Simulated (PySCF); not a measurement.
C5H5Ga, charge +1, doublet, at a GFN2-xTB geometry (such geometries of metal compounds can be far from the true shape) (a state made from the parent by changing its charge; the spin is typed, not shown lowest); TPSS/6-31G* in PySCF.

Input for PySCF:
```python
from pyscf import gto, scf, dft

mol = gto.M(
    atom='''
Ga    0.93675158    0.07776836   -1.05798023
C    -0.32698131   -1.11250404    1.29534839
C    -1.31663158   -0.99485596    0.34478686
C    -1.61951662    0.43170574    0.18146937
C    -0.80506532    1.13922926    1.03756253
C    -0.02456105    0.19728901    1.76884988
H     0.05460304   -2.02582097    1.71664318
H    -1.87125964   -1.79368254   -0.11821754
H    -2.42617829    0.81993511   -0.41743310
H    -0.84184930    2.19639010    1.23327053
H     0.60192030    0.42717498    2.61502190
''',
    basis='6-31g*',
    charge=1,
    spin=1,
    verbose=4,
)

mf = dft.UKS(mol)
mf.xc = 'tpss'
mf.kernel()
mf.analyze()
```

It wrote (shortened):

```
PySCF version 2.14.0

[INPUT] verbose = 4
[INPUT] num. atoms = 11
[INPUT] num. electrons = 65
[INPUT] charge = 1
[INPUT] spin (= nelec alpha-beta = 2S) = 1
[INPUT] symmetry False subgroup None
[INPUT] Mole.unit = angstrom
[INPUT] Symbol           X                Y                Z      unit          X                Y                Z       unit  Magmom
[...]
nuclear repulsion = 341.12574186013
number of shells = 52
number of NR pGTOs = 250
number of NR cGTOs = 112
basis = 6-31g*
ecp = {}

******** <class 'pyscf.dft.uks.UKS'> ********
method = UKS
initial guess = minao
damping factor = 0
level_shift factor = 0
DIIS = <class 'pyscf.scf.diis.CDIIS'>
diis_start_cycle = 1
diis_space = 8
diis_damp = 0
SCF conv_tol = 1e-09
SCF conv_tol_grad = None
SCF max_cycles = 50
direct_scf = True
direct_scf_tol = 1e-13
number electrons alpha = 33  beta = 32
XC library pyscf.dft.libxc version 7.1.2
    S. Lehtola, C. Steigemann, M. J. T. Oliveira, and M. A. L. Marques,  SoftwareX 7, 1–5 (2018)
XC functionals = tpss
    J. Tao, J. P. Perdew, V. N. Staroverov, and G. E. Scuseria,  Phys. Rev. Lett. 91, 146401 (2003)
    J. P. Perdew, J. Tao, V. N. Staroverov, and G. E. Scuseria,  J. Chem. Phys. 120, 6898 (2004)
    J. Tao, J. P. Perdew, V. N. Staroverov, and G. E. Scuseria,  Phys. Rev. Lett. 91, 146401 (2003)
    J. P. Perdew, J. Tao, V. N. Staroverov, and G. E. Scuseria,  J. Chem. Phys. 120, 6898 (2004)
radial grids:
    Treutler-Ahlrichs [JCP 102, 346 (1995); DOI:10.1063/1.469408] (M4) radial grids

becke partition: Becke, JCP 88, 2547 (1988); DOI:10.1063/1.454033
pruning grids: <function nwchem_prune>
grids dens level: 3
symmetrized grids: False
atomic radii adjust function: <function treutler_atomic_radii_adjust>
small_rho_cutoff = 0
Set gradient conv threshold to 3.16228e-05
tot grids = 140536
init E= -2118.11928307966

cycle= 1 E= -2117.76155664709  delta_E= 0.358  |g|= 0.494  |ddm|= 2.29
cycle= 2 E= -2117.27512367001  delta_E= 0.486  |g|= 1.03  |ddm|= 1.43
cycle= 3 E= -2117.83330366327  delta_E= -0.558  |g|= 0.165  |ddm|=  1.2
cycle= 4 E= -2117.85111026484  delta_E= -0.0178  |g|= 0.0471  |ddm|= 0.265
cycle= 5 E= -2117.85157652389  delta_E= -0.000466  |g|= 0.0314  |ddm|= 0.0721
cycle= 6 E= -2117.85214536429  delta_E= -0.000569  |g|= 0.0127  |ddm|= 0.0438
cycle= 7 E= -2117.85226611227  delta_E= -0.000121  |g|= 0.00235  |ddm|= 0.0195
cycle= 8 E= -2117.85227142178  delta_E= -5.31e-06  |g|= 0.00126  |ddm|= 0.00508
cycle= 9 E= -2117.85227288042  delta_E= -1.46e-06  |g|= 0.000607  |ddm|= 0.00275
cycle= 10 E= -2117.85227310619  delta_E= -2.26e-07  |g|= 0.000221  |ddm|= 0.000852
cycle= 11 E= -2117.85227313603  delta_E= -2.98e-08  |g|= 7.46e-05  |ddm|= 0.00038
cycle= 12 E= -2117.85227314053  delta_E= -4.5e-09  |g|= 3.58e-05  |ddm|= 0.000186
cycle= 13 E= -2117.85227314121  delta_E= -6.86e-10  |g|= 1.76e-05  |ddm|= 6.54e-05
Extra cycle  E= -2117.85227314069  delta_E= 5.21e-10  |g|= 3.64e-05  |ddm|= 6.76e-05
converged SCF energy = -2117.85227314069  <S^2> = 0.76303856  2S+1 = 2.0129963
**** SCF Summaries ****
Total Energy =                       -2117.852273140690613
Nuclear Repulsion Energy =             341.125741860129835
One-electron Energy =                -3606.789085382406938
Two-electron Energy =                 1147.811070381586433
Two-electron Coulomb Energy =         1251.558824189303095
DFT Exchange-Correlation Energy =     -103.747753807716691
**** MO energy ****
                             alpha | beta                alpha | beta
[...]
To work with the spin densities directly, `use mulliken_meta_spin()` only printing them here.

 ** Mulliken spin pop alpha/beta on meta-lowdin orthogonal AOs **
 ** Mulliken Spin Density (per AO)  **
spin_pop of  0 Ga 1s        0.00000
spin_pop of  0 Ga 2s        0.00000
spin_pop of  0 Ga 3s        0.00001
spin_pop of  0 Ga 4s        0.00278
spin_pop of  0 Ga 5s       -0.00021
spin_pop of  0 Ga 2px       0.00000
spin_pop of  0 Ga 2py      -0.00000
spin_pop of  0 Ga 2pz       0.00000
[...]
spin_pop of  1 C 3pz       0.00003
spin_pop of  1 C 3dxy      0.00006
spin_pop of  1 C 3dyz      0.00008
spin_pop of  1 C 3dz^2     0.00010
spin_pop of  1 C 3dxz      0.00000
spin_pop of  1 C 3dx2-y2    0.00003
spin_pop of  2 C 1s       -0.00000
spin_pop of  2 C 2s        0.01230
spin_pop of  2 C 3s       -0.00009
spin_pop of  2 C 2px       0.11923
spin_pop of  2 C 2py       0.00002
spin_pop of  2 C 2pz       0.15582
spin_pop of  2 C 3px       0.00019
spin_pop of  2 C 3py      -0.00008
spin_pop of  2 C 3pz       0.00024
spin_pop of  2 C 3dxy      0.00010
spin_pop of  2 C 3dyz      0.00008
spin_pop of  2 C 3dz^2    -0.00010
spin_pop of  2 C 3dxz     -0.00023
spin_pop of  2 C 3dx2-y2   -0.00016
spin_pop of  3 C 1s       -0.00000
spin_pop of  3 C 2s        0.01230
spin_pop of  3 C 3s       -0.00009
spin_pop of  3 C 2px       0.10792
spin_pop of  3 C 2py       0.00398
spin_pop of  3 C 2pz       0.16319
spin_pop of  3 C 3px       0.00023
spin_pop of  3 C 3py      -0.00010
spin_pop of  3 C 3pz       0.00022
spin_pop of  3 C 3dxy      0.00001
spin_pop of  3 C 3dyz      0.00011
spin_pop of  3 C 3dz^2    -0.00012
spin_pop of  3 C 3dxz     -0.00026
spin_pop of  3 C 3dx2-y2   -0.00004
spin_pop of  4 C 1s        0.00000
spin_pop of  4 C 2s       -0.00600
spin_pop of  4 C 3s        0.00002
spin_pop of  4 C 2px      -0.02786
spin_pop of  4 C 2py      -0.00496
spin_pop of  4 C 2pz      -0.01760
spin_pop of  4 C 3px       0.00011
spin_pop of  4 C 3py       0.00002
spin_pop of  4 C 3pz       0.00003
spin_pop of  4 C 3dxy     -0.00006
spin_pop of  4 C 3dyz      0.00002
spin_pop of  4 C 3dz^2     0.00021
spin_pop of  4 C 3dxz     -0.00002
spin_pop of  4 C 3dx2-y2    0.00013
spin_pop of  5 C 1s       -0.00001
spin_pop of  5 C 2s        0.02414
spin_pop of  5 C 3s       -0.00020
spin_pop of  5 C 2px       0.29301
spin_pop of  5 C 2py       0.01624
spin_pop of  5 C 2pz       0.17000
spin_pop of  5 C 3px       0.00025
spin_pop of  5 C 3py      -0.00016
spin_pop of  5 C 3pz       0.00034
spin_pop of  5 C 3dxy      0.00002
spin_pop of  5 C 3dyz     -0.00007
spin_pop of  5 C 3dz^2     0.00004
spin_pop of  5 C 3dxz     -0.00052
spin_pop of  5 C 3dx2-y2   -0.00011
spin_pop of  6 H 1s        0.00038
spin_pop of  6 H 2s       -0.00001
spin_pop of  7 H 1s       -0.00978
spin_pop of  7 H 2s       -0.00002
spin_pop of  8 H 1s       -0.00979
spin_pop of  8 H 2s       -0.00002
spin_pop of  9 H 1s        0.00038
spin_pop of  9 H 2s       -0.00001
spin_pop of  10 H 1s       -0.01589
spin_pop of  10 H 2s       -0.00003
 ** Mulliken Spin Density (per atom)  **
spin density of  0 Ga =      0.06911
spin density of  1 C =     -0.05597
spin density of  2 C =      0.28733
spin density of  3 C =      0.28734
spin density of  4 C =     -0.05597
spin density of  5 C =      0.50296
spin density of  6 H =      0.00037
spin density of  7 H =     -0.00981
spin density of  8 H =     -0.00981
spin density of  9 H =      0.00037
spin density of  10 H =     -0.01592
 ** Mulliken pop alpha/beta on meta-lowdin orthogonal AOs **
 ** Mulliken pop       alpha | beta **
In total            33.00000 | 32.00000
 ** Mulliken atomic charges   ( Nelec_alpha | Nelec_beta ) **
charge of  0Ga =      0.55014  (    15.25948     15.19037 )
charge of  1C =     -0.12361  (     3.03382      3.08979 )
charge of  2C =     -0.04772  (     3.16752      2.88020 )
charge of  3C =     -0.04777  (     3.16756      2.88022 )
charge of  4C =     -0.12356  (     3.03379      3.08977 )
charge of  5C =      0.00980  (     3.24658      2.74362 )
charge of  6H =      0.15452  (     0.42293      0.42255 )
charge of  7H =      0.15720  (     0.41650      0.42630 )
charge of  8H =      0.15720  (     0.41649      0.42630 )
charge of  9H =      0.15451  (     0.42293      0.42256 )
charge of  10H =      0.15928  (     0.41240      0.42832 )

WARN: System has nonzero charge 1; the dipole moment is origin-dependent.
Location of origin: [0. 0. 0.]

Dipole moment(X, Y, Z, Debye):  0.33062,  0.03033, -0.34900
```
